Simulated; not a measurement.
Input (MP2/def2-TZVP):

Input:
```yaml
crystal:
  periodic: [false, false, false]
  atoms:
    - {symbol: S, position_ang: [0.00000000, 0.00000000, -0.00000000]}
    - {symbol: H, position_ang: [1.41402883, -0.00613539, 0.00185772]}
    - {symbol: H, position_ang: [-1.41402883, 0.00613539, -0.00185772]}
    - {symbol: H, position_ang: [0.00615167, 1.41397409, -0.01257224]}
    - {symbol: H, position_ang: [-0.00615167, -1.41397409, 0.01257224]}
    - {symbol: H, position_ang: [-0.00180308, 0.01258019, 1.41398625]}
    - {symbol: H, position_ang: [0.00180308, -0.01258019, -1.41398625]}
basis:
  gaussian:
    orbitals: def2-TZVP
magnetization: {spin_polarized: false}
correlation: {method: mp2, electrons: outside_noble_gas}
relax: {f_tol: 0.003, max_steps: 100}
```

Output:

```
Functional definition: HF
these checks for a lower state are left out or cut short: cluster_reference
integrals: 0.02 GiB planned
587 factors; integrals over basis functions are off by at most 2.5e-4 eV
mean field: 0.10 GiB planned
mean field evaluation 1: about -10904.5651 eV, gradient 1.6e1 eV
mean field evaluation 2: about -10904.5674 eV, gradient 1.6e1 eV
mean field evaluation 4: about -10905.5476 eV, gradient 2.1e0 eV
mean field evaluation 8: about -10905.5581 eV, gradient 1.9e-6 eV
mean field -10905.55813034 eV, -400.7718692374 hartree, gradient 6.3e-6 eV, S^2 0.000000; 0 other end points of the search recorded, 0 dependent functions left out
5 core orbitals not correlated
reference -10905.55813034 eV, -400.7718692374 hartree; 6, 6 occupied and 62, 62 virtual orbitals, 587 factors
densities: 0.09 GiB planned
second order -6.92874389 eV of doubles, -0.00000000 eV of singles
the calculation of the forces begins
relax step   1: F+E_penalty+E_count = -10912.48687423 eV  Δ(F+E_penalty+E_count) = +0.000e0 eV  max|allowed force component| = 3.109e-1 eV/Å  Δτ_max = 0.0000 Å  (35 SCF iters, accepted)
these checks for a lower state are left out or cut short: starts, cluster_reference, orbital_swaps, neighbouring_geometries, increment
integrals: 0.02 GiB planned
587 factors; integrals over basis functions are off by at most 2.5e-4 eV
mean field: 0.10 GiB planned
mean field evaluation 16: about -10905.5863 eV, gradient 2.0e-6 eV
mean field -10905.58626651 eV, -400.7729032223 hartree, gradient 1.6e-6 eV, S^2 0.000000; 0 other end points of the search recorded, 0 dependent functions left out
5 core orbitals not correlated
reference -10905.58626651 eV, -400.7729032223 hartree; 6, 6 occupied and 62, 62 virtual orbitals, 587 factors
densities: 0.09 GiB planned
second order -6.91291948 eV of doubles, -0.00000000 eV of singles
the calculation of the forces begins
relax step   2: F+E_penalty+E_count = -10912.49918599 eV  Δ(F+E_penalty+E_count) = -1.231e-2 eV  max|allowed force component| = 1.198e-1 eV/Å  Δτ_max = 0.0095 Å  (34 SCF iters, accepted)
these checks for a lower state are left out or cut short: starts, cluster_reference, orbital_swaps, neighbouring_geometries, increment
integrals: 0.02 GiB planned
587 factors; integrals over basis functions are off by at most 2.4e-4 eV
mean field: 0.10 GiB planned
mean field -10905.59791547 eV, -400.7733313137 hartree, gradient 1.6e-6 eV, S^2 0.000000; 0 other end points of the search recorded, 0 dependent functions left out
5 core orbitals not correlated
reference -10905.59791547 eV, -400.7733313137 hartree; 6, 6 occupied and 62, 62 virtual orbitals, 587 factors
densities: 0.09 GiB planned
second order -6.90333691 eV of doubles, -0.00000000 eV of singles
the calculation of the forces begins
mean field evaluation 32: about -10905.5979 eV, gradient 1.6e-6 eV
relax step   3: F+E_penalty+E_count = -10912.50125238 eV  Δ(F+E_penalty+E_count) = -2.066e-3 eV  max|allowed force component| = 2.587e-3 eV/Å  Δτ_max = 0.0058 Å  (34 SCF iters, accepted)
these checks for a lower state are left out or cut short: cluster_reference
integrals: 0.02 GiB planned
587 factors; integrals over basis functions are off by at most 2.4e-4 eV
mean field: 0.10 GiB planned
mean field -10905.59791547 eV, -400.7733313137 hartree, gradient 1.6e-6 eV, S^2 0.000000; 1 other end points of the search recorded, 0 dependent functions left out
5 core orbitals not correlated
reference -10905.59791547 eV, -400.7733313137 hartree; 6, 6 occupied and 62, 62 virtual orbitals, 587 factors
densities: 0.09 GiB planned
second order -6.90333691 eV of doubles, -0.00000000 eV of singles
the calculation of the forces begins
Total energy: -10912.50125238 eV, -401.0270242659 hartree
Atom 0 at    -0.000000     0.000000    -0.000000 Å, force     0.000000    -0.000000    -0.000000 eV/Å
Atom 1 at     1.398693    -0.006069     0.001838 Å, force     0.002587    -0.000011     0.000003 eV/Å
Atom 2 at    -1.398693     0.006069    -0.001838 Å, force    -0.002587     0.000011    -0.000003 eV/Å
Atom 3 at     0.006085     1.398639    -0.012436 Å, force     0.000011     0.002587    -0.000023 eV/Å
Atom 4 at    -0.006085    -1.398639     0.012436 Å, force    -0.000011    -0.002587     0.000023 eV/Å
Atom 5 at    -0.001784     0.012444     1.398651 Å, force    -0.000003     0.000023     0.002587 eV/Å
Atom 6 at     0.001784    -0.012444    -1.398651 Å, force     0.000003    -0.000023    -0.002587 eV/Å
Dipole moment:    -0.000000    -0.000000     0.000000 e Å
Checks for a lower state left out: cluster_reference
```
